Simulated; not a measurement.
The europium ion Eu2+, 61 electrons, occupied as [Xe] 4f7. Calculated with a radial shooting solver on a logarithmic mesh with Libxc functionals: scalar-relativistic Kohn-Sham, LDA (Slater exchange, Perdew-Zunger correlation), spin-polarised, spherical densities, finite nucleus; open shells are filled with parallel spins first (spin-orbit coupling, left out, can overturn this in heavy ions); Fermi nuclear charge, rms radius 5.1115 fm.

Local quantities along the radius. ELF = 1/(1 + alpha^2) is the electron localisation function; alpha = (tau - tau_W)/tau_unif compares the Pauli kinetic energy density with that of the uniform gas (summed over spins); -r V(r) is the screened charge that the Kohn-Sham potential of spin up presents (atomic units); s = |grad rho|/(2 (3 pi^2)^(1/3) rho^(4/3)) is the reduced gradient; r v_xc is r times the local exchange-correlation potential of spin up (hartree bohr). tau is taken from the large components.

r (bohr)    ELF    alpha  -r V(r)       s    r v_xc
0.002283  0.999  0.02821    62.19  0.6041   -0.1356
0.002658  0.999  0.03008    62.05  0.5827   -0.1536
0.003095  0.999  0.03252    61.89  0.5664   -0.1736
0.003603  0.999  0.03570    61.71  0.5552   -0.1956
0.004194  0.998  0.03989    61.50  0.5486   -0.2196
0.004883  0.998  0.04546    61.26  0.5468   -0.2456
0.005684  0.997  0.05297    60.97  0.5496   -0.2733
0.006564  0.996  0.06266    60.66  0.5567   -0.3010
0.007642  0.994  0.07692    60.29  0.5692   -0.3313
0.008897  0.991  0.09745    59.87  0.5869   -0.3620
0.01036   0.984   0.1278    59.38  0.6098   -0.3925
0.01206   0.971   0.1741    58.83  0.6377   -0.4218
0.01404   0.943   0.2461    58.21  0.6690   -0.4489
0.01634   0.885   0.3601    57.50  0.6996   -0.4731
0.01902   0.775   0.5381    56.71  0.7211   -0.4942
0.02215   0.611   0.7985    55.82  0.7181   -0.5132
0.02558   0.452    1.102    54.88  0.6743   -0.5316
0.02978   0.347    1.373    53.78  0.5746   -0.5561
0.03466   0.331    1.423    52.56  0.4423   -0.5910
0.04035   0.402    1.220    51.21  0.3316   -0.6393
0.04698   0.536   0.9304    49.72  0.2826   -0.6989
0.05469   0.666   0.7078    48.10  0.2946   -0.7625
0.06367   0.737   0.5976    46.34  0.3461   -0.8206
0.07412   0.733   0.6030    44.43  0.4154   -0.8644
0.08629   0.643   0.7444    42.39  0.4781   -0.8902
0.09965   0.488    1.025    40.34  0.4938   -0.9033
0.116     0.355    1.348    38.05  0.4195   -0.9227
0.1351    0.359    1.337    35.67  0.2862   -0.9699
0.1572    0.500    1.000    33.19  0.2169    -1.048
0.183     0.667   0.7069    30.66  0.2540    -1.132
0.2131    0.744   0.5866    28.11  0.3598    -1.185
0.2481    0.701   0.6533    25.58  0.4994    -1.186
0.2888    0.484    1.032    23.08  0.6133    -1.142
0.3362    0.249    1.737    20.62  0.5336    -1.105
0.3883    0.260    1.687    18.33  0.2707    -1.141
0.452     0.508   0.9850    15.98  0.1659    -1.247
0.5262    0.702   0.6511    13.71  0.2512    -1.349
0.6126    0.727   0.6128    11.62  0.3894    -1.392
0.7131    0.634   0.7600    9.777  0.5301    -1.367
0.8302    0.460    1.084    8.195  0.6264    -1.300
0.9665    0.335    1.408    6.866  0.6108    -1.233
1.125     0.363    1.325    5.765  0.5255    -1.195
1.31      0.507   0.9853    4.871  0.5172    -1.176
1.513     0.625   0.7753    4.196  0.6163    -1.145
1.761     0.649   0.7353    3.648  0.8145    -1.078
2.05      0.569   0.8710    3.245   1.123   -0.9722
2.387     0.388    1.257    2.948   1.607   -0.8356
2.779     0.174    2.182    2.721   2.408   -0.6816
3.235     0.046    4.564    2.537   3.803   -0.5256
3.766     0.007    11.52    2.384   6.354   -0.3812
4.384     0.001    34.28    2.259   11.20   -0.2588
5.103     0.000    112.9    2.164   20.71   -0.1640
5.894     0.000    361.1    2.100   38.77  -0.10000

On this mesh the ELF has minima near r = 0.035, 0.12, 0.34, 0.97 bohr, which separate the shells, and maxima near 0.064 (0.74), 0.21 (0.74), 0.61 (0.73), 1.8 (0.65).

Run time: the run behind this took 0.36 s on one thread of Arm Neoverse N1. The host was shared with other jobs, which can slow a run.
